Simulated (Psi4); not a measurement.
CN, charge -1, singlet, geometry from GFN2-xTB (a state made from the parent by changing its charge) (a gas-phase anion, which may not be bound at this level); CCSD/pcseg-1 run with Psi4.

Here is a job for Psi4.
```
memory 2 GB

molecule {
-1 1
C    -0.00000000   -0.00000000   -0.64624071
N     0.00000000    0.00000000    0.55392061
}

set {
  basis pcseg-1
}

energy('ccsd')
print_variables()
```

Output, abridged:

```
   => Loading Basis Set <=

    Name: PCSEG-1
    Role: ORBITAL
    Keyword: BASIS

         ---------------------------------------------------------
                                   SCF
               by Justin Turney, Rob Parrish, Andy Simmonett
                          and Daniel G. A. Smith
                              RHF Reference
         ---------------------------------------------------------

  ==> Geometry <==

    Molecular point group: c2v
    Full point group: C_inf_v

    Geometry (in Angstrom), charge = -1, multiplicity = 1:

       Center              X                  Y                   Z               Mass
    ------------   -----------------  -----------------  -----------------  -----------------
         C            0.000000000000     0.000000000000    -0.646306193581    12.000000000000
         N            0.000000000000     0.000000000000     0.553855126419    14.003074004430

  Running in c2v symmetry.

  Rotational constants: A = ************  B =      1.81108  C =      1.81108 [cm^-1]
  Rotational constants: A = ************  B =  54294.77150  C =  54294.77150 [MHz]
  Nuclear repulsion =   18.518712841153722

  Charge       = -1
  Multiplicity = 1
  Electrons    = 14
  Nalpha       = 7
  Nbeta        = 7

  ==> Algorithm <==

  SCF Algorithm Type is PK.
  DIIS enabled.
  MOM disabled.
  Fractional occupation disabled.
  Guess Type is SAD.
  Energy threshold   = 1.00e-08
  Density threshold  = 1.00e-08
  Integral threshold = 1.00e-12

  ==> Primary Basis <==

  Basis Set: PCSEG-1
    Blend: PCSEG-1
    Number of shells: 12
    Number of basis functions: 28
    Number of Cartesian functions: 30
    Spherical Harmonics?: true
    Max angular momentum: 2

  ==> Integral Setup <==

  Using in-core PK algorithm.
   Calculation information:
      Number of atoms:                   2
      Number of AO shells:              12
      Number of primitives:             26
      Number of atomic orbitals:        30
      Number of basis functions:        28

      Integral cutoff                 1.00e-12
      Number of threads:                 1

  Performing in-core PK
  Using 165242 doubles for integral storage.
  We computed 3081 shell quartets total.
  Whereas there are 3081 unique shell quartets.

  ==> DiskJK: Disk-Based J/K Matrices <==

    J tasked:                  Yes
    K tasked:                  Yes
    wK tasked:                  No
    Schwarz Cutoff:          1E-12

  Minimum eigenvalue in the overlap matrix is 1.3354096853E-02.
  Reciprocal condition number of the overlap matrix is 4.1132482332E-03.
    Using symmetric orthogonalization.

  ==> Pre-Iterations <==

  SCF Guess: Superposition of Atomic Densities via on-the-fly atomic UHF (no occupation information).

   -------------------------
    Irrep   Nso     Nmo
   -------------------------
     A1        14      14
     A2         2       2
     B1         6       6
     B2         6       6
   -------------------------
    Total      28      28
   -------------------------

  ==> Iterations <==

                        Total Energy        Delta E     RMS |[F,P]|

   @RHF iter SAD:   -91.13319463788494   -9.11332e+01   0.00000e+00
   @RHF iter   1:   -92.20397257077086   -1.07078e+00   2.19634e-02 DIIS/ADIIS
   @RHF iter   2:   -92.24722039179622   -4.32478e-02   1.54101e-02 DIIS/ADIIS
   @RHF iter   3:   -92.27348748201828   -2.62671e-02   3.13942e-03 DIIS/ADIIS
   @RHF iter   4:   -92.27479097890597   -1.30350e-03   5.97448e-04 DIIS/ADIIS
   @RHF iter   5:   -92.27484397556846   -5.29967e-05   1.09853e-04 DIIS/ADIIS
   @RHF iter   6:   -92.27484638610409   -2.41054e-06   2.52770e-05 DIIS
   @RHF iter   7:   -92.27484654082282   -1.54719e-07   4.25762e-06 DIIS
   @RHF iter   8:   -92.27484654472144   -3.89862e-09   6.21994e-07 DIIS
   @RHF iter   9:   -92.27484654478914   -6.77005e-11   3.62298e-08 DIIS
   @RHF iter  10:   -92.27484654478960   -4.54747e-13   6.16584e-09 DIIS
  Energy and wave function converged.

  ==> Post-Iterations <==

    Orbital Energies [Eh]
    ---------------------

    Doubly Occupied:

[...]
       1B1    -0.166104

    Virtual:

[...]
    Final Occupation by Irrep:
             A1    A2    B1    B2
    DOCC [     5,    0,    1,    1 ]
    NA   [     5,    0,    1,    1 ]
    NB   [     5,    0,    1,    1 ]

  @RHF Final Energy:   -92.27484654478960

   => Energetics <=

    Nuclear Repulsion Energy =             18.5187128411537216
    One-Electron Energy =                -165.7293514289836196
    Two-Electron Energy =                  54.9357920430403013
    Total Energy =                        -92.2748465447895967

Computation Completed

Properties will be evaluated at   0.000000,   0.000000,   0.000000 [a0]

Properties computed using the SCF density matrix

 Multipole Moments:

 ------------------------------------------------------------------------------------
     Multipole            Electronic (a.u.)      Nuclear  (a.u.)        Total (a.u.)
 ------------------------------------------------------------------------------------

 L = 1.  Multiply by 2.5417464519 to convert [e a0] to [Debye]
 Dipole X            :          0.0000000            0.0000000            0.0000000
 Dipole Y            :          0.0000000            0.0000000            0.0000000
 Dipole Z            :          0.1020497           -0.0016087            0.1004411
 Magnitude           :                                                    0.1004411

 ------------------------------------------------------------------------------------

 MINTS: Wrapper to libmints.
   by Justin Turney

   Calculation information:
      Number of threads:                 1
      Number of atoms:                   2
      Number of AO shells:              12
      Number of SO shells:              12
      Number of primitives:             26
      Number of atomic orbitals:        30
      Number of basis functions:        28

      Number of irreps:                  4
[...]
	Frozen core energy     =      0.00000000000000

	Size of irrep 0 of <ab|cd> integrals:      0.018 (MW) /      0.146 (MB)
	Size of irrep 1 of <ab|cd> integrals:      0.007 (MW) /      0.059 (MB)
	Size of irrep 2 of <ab|cd> integrals:      0.012 (MW) /      0.097 (MB)
	Size of irrep 3 of <ab|cd> integrals:      0.012 (MW) /      0.097 (MB)
	Total:                                     0.050 (MW) /      0.399 (MB)

	Size of irrep 0 of <ia|bc> integrals:      0.007 (MW) /      0.059 (MB)
	Size of irrep 1 of <ia|bc> integrals:      0.002 (MW) /      0.014 (MB)
	Size of irrep 2 of <ia|bc> integrals:      0.004 (MW) /      0.032 (MB)
	Size of irrep 3 of <ia|bc> integrals:      0.004 (MW) /      0.032 (MB)
	Total:                                     0.017 (MW) /      0.137 (MB)

	Size of irrep 0 of tijab amplitudes:       0.004 (MW) /      0.029 (MB)
	Size of irrep 1 of tijab amplitudes:       0.000 (MW) /      0.001 (MB)
	Size of irrep 2 of tijab amplitudes:       0.001 (MW) /      0.009 (MB)
	Size of irrep 3 of tijab amplitudes:       0.001 (MW) /      0.009 (MB)
	Total:                                     0.006 (MW) /      0.048 (MB)

	Nuclear Rep. energy          =     18.51871284115372
	SCF energy                   =    -92.27484654478960
	One-electron energy          =   -165.72935149061192
	Two-electron energy          =     54.93579210466849
	Reference energy             =    -92.27484654478971

            **************************
            *                        *
            *        CCENERGY        *
            *                        *
            **************************

    Nuclear Rep. energy (wfn)     =   18.518712841153722
    SCF energy          (wfn)     =  -92.274846544789597
    Reference energy    (file100) =  -92.274846544789710

    Input parameters:
    -----------------
    Wave function   =     CCSD
    Reference wfn   =     RHF
    Brueckner       =     No
    Maxiter         =     50
    R_Convergence   =     1.0e-07
    E_Convergence   =     1.0e-06
    Restart         =     Yes
    DIIS            =     Yes
    AO Basis        =     NONE
    ABCD            =     NEW
    Cache Level     =     2
    Cache Type      =     LOW
    Print Level     =     1
    Num. of threads =     1
    # Amps to Print =     10
    Print MP2 Amps? =     No
    Analyze T2 Amps =     No
    Print Pair Ener =     No
    Local CC        =     No
    SCS-MP2         =     False
    SCSN-MP2        =     False
    SCS-CCSD        =     False

MP2 correlation energy -0.2851472215879048
                Solving CC Amplitude Equations
                ------------------------------
  Iter             Energy              RMS        T1Diag      D1Diag    New D1Diag    D2Diag
  ----     ---------------------    ---------   ----------  ----------  ----------   --------
     0        -0.285147221587905    0.000e+00    0.000000    0.000000    0.000000    0.155102
     1        -0.276429422354003    6.103e-02    0.011708    0.029709    0.029709    0.149205
     2        -0.286472918284966    2.283e-02    0.011429    0.028938    0.028938    0.159587
     3        -0.288748079494880    8.857e-03    0.013051    0.033037    0.033037    0.164782
     4        -0.288845976063008    2.524e-03    0.013107    0.033161    0.033161    0.166047
     5        -0.288971689625861    9.567e-04    0.013160    0.033304    0.033304    0.166745
     6        -0.288969161125446    1.494e-04    0.013155    0.033294    0.033294    0.166791
     7        -0.288970629412770    3.148e-05    0.013153    0.033291    0.033291    0.166795
     8        -0.288970926964373    7.940e-06    0.013153    0.033290    0.033290    0.166798
     9        -0.288970707039992    1.637e-06    0.013152    0.033290    0.033290    0.166797
    10        -0.288970748616952    4.744e-07    0.013152    0.033290    0.033290    0.166797
    11        -0.288970735913396    1.377e-07    0.013152    0.033290    0.033290    0.166797
    12        -0.288970743692805    3.759e-08    0.013152    0.033290    0.033290    0.166797

    Iterations converged.

    Largest TIA Amplitudes:
              5  12         0.0238411185
              6  17         0.0238411185
              5  13        -0.0146358030
              6  18        -0.0146358030
              5  11         0.0145849836
              6  16         0.0145849836
              5  14         0.0105192541
              6  19         0.0105192541
              3   3         0.0076575110
              4   0         0.0075383465

    Largest TIjAb Amplitudes:
      5   5  11  11        -0.0904312549
      6   6  16  16        -0.0904312549
      5   6  11  16        -0.0572794117
      6   5  16  11        -0.0572794117
      4   4   1   1        -0.0438588150
      4   4  11  11        -0.0349236272
      4   4  16  16        -0.0349236272
      3   3  11  11        -0.0344076231
      3   3  16  16        -0.0344076231
      5   5  11  13        -0.0325320140

    SCF energy       (wfn)                    =  -92.274846544789597
    Reference energy (file100)                =  -92.274846544789710

    Opposite-spin MP2 correlation energy      =   -0.208800374881350
    Same-spin MP2 correlation energy          =   -0.076346846706555
    Singles MP2 correlation energy            =   -0.000000000000000
    MP2 correlation energy                    =   -0.285147221587905
      * MP2 total energy                      =  -92.559993766377616

    Opposite-spin CCSD correlation energy     =   -0.225507559923263
    Same-spin CCSD correlation energy         =   -0.063463183769543
    Singles CCSD correlation energy           =    0.000000000000000
    CCSD correlation energy                   =   -0.288970743692805
      * CCSD total energy                     =  -92.563817288482511

  Variable Map:
  ----------------------------------------------------------------------------
[...]
  Array Variable Map:
  ----------------------------------------------------------------------------
[...]
[...]
```
